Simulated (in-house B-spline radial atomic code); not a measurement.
Atomic self-consistent-field run: Md XLVIII (Md47+). Method: Dirac-Hartree-Fock, average of configuration, Fermi nucleus of rms radius 5.89206 fm. Calculated with a radial B-spline atomic code at the basis-set limit.

Command:
```bash
python run_scf.py task.json out
```
Settings (nuclear radius in fm, mass in u):
```
Z                101
configuration    [Kr] 4d10 4f8
hamiltonian      dirac
method           hf
spin_polarised   False
nucleus          fermi
rms_radius       5.89206
atomic_mass      258.09843
speed_of_light   137.035999084
```

Output (hartree, bohr):
```
 radial grid: 56 intervals, B-splines of order 8, outer radius 2.1803 bohr

 iter        energy (Eh)    residual
    1      -34261.535608    6.75e+00
    2      -34408.632723    1.60e+00
    3      -34416.720504    6.04e-01
    4      -34417.901381    2.30e-01
    5      -34418.085371    5.81e-02
    6      -34418.097754    1.34e-03
    7      -34418.097758    1.11e-05
    8      -34418.097758    2.02e-07

 total energy                    -34418.09776
 kinetic                           44923.6790
 electron-nucleus                 -87110.7680
 electron-electron                  7768.9912

 first-order corrections (not in the total)
   Gaunt                            58.3227
   retardation                      -6.0178
   frequency dependence             -1.5753
   self-energy                      51.4254
   Uehling                         -14.9865
   Wichmann-Kroll                    0.8784
   recoil                            0.0403

 orbital      occ     eigenvalue          <r>       <r^2>       <1/r>     <1/r^3>     <1/r^2>       r_max    small
 1s1/2      2.000     -5465.6287    0.0118107 0.000198875     146.362           -     63552.2    0.006779  1.59e-01
 2s1/2      2.000     -1126.7915    0.0486261  0.00287828     37.8845           -       11077     0.04181  3.82e-02
 2p1/2      2.000     -1092.0165    0.0388185  0.00193855     37.8993           -     3681.97     0.02896  3.85e-02
 2p3/2      4.000      -865.3351    0.0503081  0.00308886     25.4121     49814.4     890.512      0.0391  3.12e-02
 3s1/2      2.000      -349.9170     0.126773   0.0185632      13.669           -     2682.21      0.1185  1.34e-02
 3p1/2      2.000      -334.0676     0.118413   0.0165034     13.5818           -     934.605      0.1091  1.34e-02
 3p3/2      4.000      -279.6004     0.138473   0.0223242     10.2833     13079.4     231.328      0.1287  1.13e-02
 3d3/2      4.000      -255.3971     0.118811   0.0165473     10.1571     2338.74     130.503     0.09826  1.11e-02
 3d5/2      6.000      -245.0627     0.124552   0.0180574     9.56213     1699.11     112.374      0.1033  1.06e-02
 4s1/2      2.000      -143.9151     0.266726   0.0803425     6.03624           -     796.922       0.259  5.32e-03
 4p1/2      2.000      -136.5155     0.262685   0.0785593     5.94303           -     277.948      0.2538  5.24e-03
 4p3/2      4.000      -120.2577     0.295358   0.0989279     4.85646     4006.09     72.3311      0.2876  4.55e-03
 4d3/2      4.000      -108.7220     0.285502   0.0935129     4.70273     703.027     40.0002      0.2726  4.33e-03
 4d5/2      6.000      -105.7185     0.294648    0.099369     4.49513     499.042      34.738      0.2818  4.16e-03
 4f5/2      3.429       -91.6849      0.26951   0.0827828     4.30166     136.476     21.9273      0.2296  3.85e-03
 4f7/2      4.571       -90.8071     0.273599   0.0851578      4.2251      126.72     21.0461      0.2332  3.78e-03

 Slater integrals (Eh)
   F0(4d3/2,4d3/2)               3.142931
   F2(4d3/2,4d3/2)               1.590804
   F0(4d3/2,4d5/2)               3.091875
   F2(4d3/2,4d5/2)               1.567038
   G2(4d3/2,4d5/2)               1.550617
   G4(4d3/2,4d5/2)               1.054738
   F0(4d3/2,4f5/2)               3.212913
   F2(4d3/2,4f5/2)               1.598213
   G1(4d3/2,4f5/2)               1.651120
   G3(4d3/2,4f5/2)               1.136174
   F0(4d3/2,4f7/2)               3.191156
   F2(4d3/2,4f7/2)               1.597679
   G3(4d3/2,4f7/2)               1.134260
   G5(4d3/2,4f7/2)               0.832028
   F0(4d5/2,4d5/2)               3.044223
   F2(4d5/2,4d5/2)               1.549140
   F4(4d5/2,4d5/2)               1.053100
   F0(4d5/2,4f5/2)               3.156550
   F2(4d5/2,4f5/2)               1.558495
   F4(4d5/2,4f5/2)               1.006953
   G1(4d5/2,4f5/2)               1.551765
   G3(4d5/2,4f5/2)               1.078021
   G5(4d5/2,4f5/2)               0.794205
   F0(4d5/2,4f7/2)               3.136113
   (list cut)
```


For the Dirac Hamiltonian the kinetic term is c α·p + (β - 1)c².

Time and hardware: a run of the calculation behind this took 0.72 s (wall time) on one thread (processor not recorded).
